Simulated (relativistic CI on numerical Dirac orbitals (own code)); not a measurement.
## Line list: Electric-dipole lines, Cn¹⁰¹⁺

These numbers are calculated, not measured: Dirac-Coulomb-Breit CI, separate exchange-only KLI orbitals for each configuration, model QED (radiative potential, 1s self-energy scaled to tabulated hydrogen-like ionisation energies up to Z = 110 and extrapolated), unscaled Slater integrals (own radial code, finite nucleus).

CI space (outside the closed core [Ne]): 3s, 3p, 3d, 4s, 4p, 4d, 4f, 5s, 5p, 5d, 5f, 5g, 6s, 6p, 6d, 7s, 7p. Levels of other configurations are missing.

| λ vac (nm) | Lower | Upper | A (s⁻¹) | log gf | S velocity/length |
| --- | --- | --- | --- | --- | --- |
| 0.11103 | 3p 2P°_3/2 [3] | 5d 2D_5/2 [17] | 3.88e+14 | -0.37 | 0.99 |
| 0.11393 | 3d 2D_3/2 [4] | 5f 2F°_5/2 [18] | 5.43e+14 | -0.20 | 1.00 |
| 0.11558 | 3p 2P°_1/2 [2] | 4d 2D_3/2 [9] | 3.88e+14 | -0.51 | 0.98 |
| 0.11949 | 3d 2D_5/2 [5] | 5f 2F°_7/2 [19] | 5.17e+14 | -0.05 | 1.00 |
| 0.12836 | 3s 2S_1/2 [1] | 4p 2P°_1/2 [7] | 5.62e+14 | -0.56 | 1.00 |
| 0.15716 | 3p 2P°_3/2 [3] | 4d 2D_5/2 [10] | 7.35e+14 | 0.21 | 0.99 |
| 0.16215 | 3p 2P°_3/2 [3] | 4d 2D_3/2 [9] | 1.40e+14 | -0.66 | 1.00 |
| 0.16250 | 3d 2D_3/2 [4] | 4f 2F°_5/2 [11] | 1.52e+15 | 0.56 | 1.00 |
| 0.17278 | 3d 2D_5/2 [5] | 4f 2F°_7/2 [12] | 1.51e+15 | 0.73 | 1.00 |
| 0.17540 | 3d 2D_5/2 [5] | 4f 2F°_5/2 [11] | 9.84e+13 | -0.56 | 1.00 |
| 0.20146 | 3p 2P°_3/2 [3] | 4s 2S_1/2 [6] | 5.04e+14 | -0.21 | 1.00 |
| 0.20789 | 3d 2D_3/2 [4] | 4p 2P°_1/2 [7] | 1.92e+14 | -0.60 | 1.01 |
| 0.22868 | 4p 2P°_3/2 [8] | 6d 2D_5/2 [26] | 9.18e+13 | -0.36 | 0.99 |
| 0.29477 | 4s 2S_1/2 [6] | 5p 2P°_1/2 [14] | 1.18e+14 | -0.51 | 1.00 |
| 0.34077 | 4p 2P°_3/2 [8] | 5d 2D_5/2 [17] | 1.43e+14 | 0.18 | 1.00 |
| 0.34951 | 4d 2D_3/2 [9] | 5f 2F°_5/2 [18] | 2.64e+14 | 0.46 | 1.00 |
| 0.36547 | 3p 2P°_1/2 [2] | 3d 2D_3/2 [4] | 1.11e+14 | -0.05 | 1.02 |
| 0.36641 | 3s 2S_1/2 [1] | 3p 2P°_3/2 [3] | 1.47e+14 | 0.07 | 1.00 |
| 0.36903 | 4d 2D_5/2 [10] | 5f 2F°_7/2 [19] | 2.79e+14 | 0.66 | 1.00 |
| 0.37450 | 4f 2F°_5/2 [11] | 5g 2G_7/2 [20] | 4.58e+14 | 0.89 | 1.00 |
| 0.38315 | 4f 2F°_7/2 [12] | 5g 2G_9/2 [21] | 4.60e+14 | 1.01 | 1.00 |
| 0.40048 | 4d 2D_5/2 [10] | 5p 2P°_3/2 [15] | 3.57e+13 | -0.46 | 1.01 |
| 0.44719 | 4p 2P°_3/2 [8] | 5s 2S_1/2 [13] | 1.60e+14 | -0.02 | 1.00 |
| 0.45678 | 4d 2D_3/2 [9] | 5p 2P°_1/2 [14] | 8.81e+13 | -0.26 | 1.01 |
| 0.63077 | 5p 2P°_3/2 [15] | 6d 2D_5/2 [26] | 4.08e+13 | 0.16 | 1.00 |
| 0.73850 | 5d 2D_5/2 [17] | 6p 2P°_3/2 [24] | 1.74e+13 | -0.25 | 1.00 |
| 0.84117 | 5p 2P°_3/2 [15] | 6s 2S_1/2 [22] | 6.16e+13 | 0.12 | 1.00 |
| 0.85510 | 5d 2D_3/2 [16] | 6p 2P°_1/2 [23] | 4.00e+13 | -0.06 | 1.00 |
| 0.90209 | 4s 2S_1/2 [6] | 4p 2P°_3/2 [8] | 3.43e+13 | 0.22 | 1.01 |
| 0.90443 | 4p 2P°_1/2 [7] | 4d 2D_3/2 [9] | 3.12e+13 | 0.18 | 1.01 |
| 1.2287 | 6d 2D_5/2 [26] | 7p 2P°_3/2 [29] | 8.90e+12 | -0.09 | 1.01 |
| 1.4188 | 6p 2P°_3/2 [24] | 7s 2S_1/2 [27] | 2.75e+13 | 0.22 | 1.00 |
| 1.4206 | 3p 2P°_3/2 [3] | 3d 2D_5/2 [5] | 2.56e+12 | -0.33 | 1.07 |
| 1.4382 | 6d 2D_3/2 [25] | 7p 2P°_1/2 [28] | 1.93e+13 | 0.08 | 1.02 |
| 1.8135 | 5s 2S_1/2 [13] | 5p 2P°_3/2 [15] | 1.09e+13 | 0.33 | 1.01 |
| 1.8190 | 5p 2P°_1/2 [14] | 5d 2D_3/2 [16] | 1.05e+13 | 0.32 | 1.00 |
| 3.2027 | 6s 2S_1/2 [22] | 6p 2P°_3/2 [24] | 4.24e+12 | 0.42 | 1.01 |
| 3.2111 | 6p 2P°_1/2 [23] | 6d 2D_3/2 [25] | 4.20e+12 | 0.41 | 1.01 |
| 3.4417 | 4p 2P°_3/2 [8] | 4d 2D_5/2 [10] | 7.71e+11 | -0.09 | 1.00 |
| 4.1993 | 4d 2D_3/2 [9] | 4f 2F°_5/2 [11] | 2.57e+11 | -0.39 | 0.97 |
| 5.1717 | 7s 2S_1/2 [27] | 7p 2P°_3/2 [29] | 1.90e+12 | 0.48 | 1.02 |
| 6.8046 | 5p 2P°_3/2 [15] | 5d 2D_5/2 [17] | 2.75e+11 | 0.06 | 1.00 |
| 8.1843 | 5d 2D_3/2 [16] | 5f 2F°_5/2 [18] | 1.24e+11 | -0.13 | 0.98 |
| 11.863 | 6p 2P°_3/2 [24] | 6d 2D_5/2 [26] | 1.14e+11 | 0.16 | 1.00 |
| 15.184 | 5d 2D_5/2 [17] | 5f 2F°_7/2 [19] | 2.10e+10 | -0.24 | 0.99 |

Terms are leading LS components. Brackets give the number of a level in order of energy, since labels repeat. The list gives strong lines, with weight on those to low levels. Levels whose partners in the same complex of configurations lie outside the list can be far off, and so can their lines. Rates are taken at the computed energies, electric ones in the length gauge. A velocity-to-length ratio far from 1 marks an uncertain rate.

At this charge energies of transitions that change n are usually good to better than 1 %, and those within a shell (Δn = 0) to a few per cent.

(1) From the table, what is the radiative lifetime of 5d 2D_5/2?

Results:

(1) The listed rates from this level add up to about 5.32e+14 s⁻¹, 97 % of its decay; with all channels τ = 1.83e-15 s.

Timing: the calculation behind this needed 0.95 s of wall time on one thread (processor not recorded).
